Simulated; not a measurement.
Polarisability of the radium ion Ra5+, [Hg] 6p3, at imaginary frequency. Calculated with a radial shooting solver on a logarithmic mesh with Libxc functionals: scalar-relativistic Kohn-Sham, exchange-only LDA, spin-polarised, spherical densities, finite nucleus; open shells are filled with parallel spins first (spin-orbit coupling, left out, can overturn this in heavy ions); Fermi nuclear charge, rms radius 5.7211 fm. Response by self-consistent Sternheimer equations with the Hartree and adiabatic exchange-only LDA kernel, the relativistic mass of each level held fixed and spin-orbit coupling left out.

w (hartree),alpha1(iw) (bohr^3)
0.00266,6.459
0.0143,6.458
0.0360,6.451
0.0697,6.430
0.118,6.378
0.186,6.262
0.280,6.031
0.413,5.608
0.605,4.913
0.892,3.937
1.35,2.822
2.12,1.792
3.59,0.9705
6.94,0.3912
17.5,0.09568

Static values: alpha1 = 6.459 bohr^3 (0.9571 angstrom^3; uncoupled 10.69). C6 = 38.34, triple-dipole C9 = 172.9 atomic units. One-pole (London) frequency 4 C6 / (3 alpha1^2) = 1.225 hartree, against 2.260 for minus the highest occupied eigenvalue.

The run behind this took 1.4 s on one thread (processor not recorded).
